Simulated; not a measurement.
Values are calculated unless marked as measured or tabulated.
Bh I, configuration [Rn] 5f14 6d5 7s2.

Code: a radial shooting solver on a logarithmic mesh with Libxc functionals. Model: scalar-relativistic Kohn-Sham, PBEsol, spin-polarised, spherical densities, finite nucleus; open shells are filled with parallel spins first (spin-orbit coupling, left out, can overturn this in heavy ions); Fermi nuclear charge, rms radius 5.97 fm (estimated from 0.836 A^(1/3) + 0.57 fm); hard spherical wall at 20 bohr.

Energy parts (eV):
total: -1128473.27
kinetic: 1439014.38
electron-nucleus: -2958999.93
Hartree: 408278.61
exchange-correlation: -16766.33

Orbitals (lengths in bohr, moments of r in powers of bohr; r(max) is where P^2 peaks; r(90%) holds 90 % of the orbital's charge):
orbital	occ.	eigenvalue (eV)	r(max)	<1/r>	<r^4>	r(90%)
1s down	1	-169811.0	0.005942	166.8	8.315e-08	0.0202
1s up	1	-169811.0	0.005942	166.8	8.315e-08	0.0202
2s up	1	-33806.07	0.03749	39.40	0.00001045	0.0707
2s down	1	-33805.97	0.03749	39.40	0.00001045	0.0707
2p up	3	-26207.06	0.03390	29.46	0.00001161	0.0725
2p down	3	-26206.97	0.03390	29.46	0.00001161	0.0725
3s up	1	-8936.563	0.1077	14.21	0.0003693	0.172
3s down	1	-8936.525	0.1077	14.21	0.0003693	0.172
3p up	3	-6893.821	0.1147	11.50	0.0005121	0.187
3p down	3	-6893.783	0.1147	11.50	0.0005121	0.187
3d up	5	-5527.681	0.09467	10.43	0.0004076	0.177
3d down	5	-5527.610	0.09467	10.43	0.0004076	0.177
4s up	1	-2478.800	0.2386	6.228	0.006977	0.356
4s down	1	-2478.715	0.2386	6.228	0.006977	0.356
4p up	3	-1816.271	0.2633	5.190	0.01078	0.397
4p down	3	-1816.193	0.2633	5.190	0.01077	0.397
4d up	5	-1295.880	0.2658	4.661	0.01313	0.419
4d down	5	-1295.787	0.2658	4.661	0.01312	0.419
4f up	7	-794.0805	0.2250	4.313	0.01240	0.415
4f down	7	-793.9930	0.2250	4.313	0.01240	0.415
5s up	1	-607.4576	0.4789	2.928	0.1055	0.698
5s down	1	-607.2568	0.4789	2.928	0.1055	0.698
5p up	3	-389.9875	0.5430	2.434	0.1872	0.807
5p down	3	-389.8130	0.5430	2.434	0.1872	0.807
5d up	5	-205.1351	0.6002	2.064	0.3384	0.938
5d down	5	-204.9581	0.6003	2.064	0.3371	0.938
6s up	1	-97.6261	0.9760	1.278	2.195	1.49
6s down	1	-96.6314	0.9734	1.286	2.135	1.48
6p up	3	-44.3143	1.192	0.9738	6.024	1.92
6p down	3	-42.3499	1.184	0.9864	5.788	1.90
5f up	7	-35.9979	0.6864	1.571	1.241	1.28
5f down	7	-35.5062	0.6858	1.580	1.177	1.27
7s up	1	-8.0491	2.413	0.4475	126.6	4.13
7s down	1	-5.8492	2.487	0.4203	175.4	4.48
6d up	5	-5.3288	1.669	0.5955	60.23	3.38
6d down	0	-2.7207	1.654	0.5745	99.63	3.75
7p up	0	-1.3619	3.654	0.2681	1228	7.28

The highest occupied level is 6d up at -5.329 eV. The electron density at the nucleus is 2.563e+07 e/bohr^3 (large components only). Summed over all electrons, <r^2> = 83.74 bohr^2, which gives a Langevin (diamagnetic) susceptibility term of -66.3 x 10^-6 cm^3/mol.

Time and hardware: the run behind this took 0.49 s of wall time on one thread (processor not recorded).
